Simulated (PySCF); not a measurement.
A side-by-side comparison of computed properties.

First species: C9H10.
SMILES: `C=C/C=C/C(=C)C#CC`

Second species: C7H8Cl2.
SMILES: `ClCC(C(=C)C(Cl)=C)=C`

Levels: PBE0/pcSseg-1 for dipole moment, HOMO energy, LUMO energy and HOMO–LUMO gap; GFN2-xTB for rotational constant A and rotational constant C. Geometries: GFN2-xTB. All species are isolated and taken at one optimised geometry, non-relativistic unless stated. Electronic properties by PySCF.

Dipoles, sizes and rotational constants follow the conformer. The torsions of the flexible species, by atom-mapped SMILES:
- `[CH2:1]=[CH:2]/[CH:3]=[CH:4]/[C:5](=[CH2:6])[C:7]#[C:8][CH3:9]`: C1–C2–C3–C4 180°, C3–C4–C5–C6 180°
- `[CH2:1]=[C:2]([Cl:3])[C:4](=[CH2:5])[C:6](=[CH2:7])[CH2:8][Cl:9]`: C1–C2–C4–C5 160°, C2–C4–C6–C7 -58°, C4–C6–C8–Cl9 -70°

```tsv
property	column X	column Y
dipole moment	2.34 D	0.82 D
HOMO energy	-6.92 eV	-6.18 eV
LUMO energy	-1.31 eV	-1.47 eV
HOMO–LUMO gap	5.61 eV	4.71 eV
rotational constant A	1.917 GHz	2.072 GHz
rotational constant C	0.654 GHz	0.625 GHz
```

Which column belongs to which species?

Column X is the second species and column Y the first. The first has 19 atoms and 64 electrons, the second 17 and 84.

How does each property change from the first species to the second?

dipole moment +1.52 D; HOMO energy -0.74 eV; LUMO energy +0.16 eV; HOMO–LUMO gap +0.90 eV; rotational constant A -0.155 GHz; rotational constant C +0.029 GHz.

On the first: In atomic units the dipole is 0.32 e·bohr (1 au = 2.5417 D).

On the second: The dipole equals about 7.8 × 10⁻³⁰ C·m (1 D = 3.33564 × 10⁻³⁰ C·m).

Run times: of two timed runs behind this (PBE0/pcSseg-1 NMR shielding; inputs of 17 to 19 atoms), the shorter took 48 s of wall time and the longer 64 s, on one thread of Arm Neoverse N1 or Arm Neoverse V1. The hosts were shared, so the times are rough.
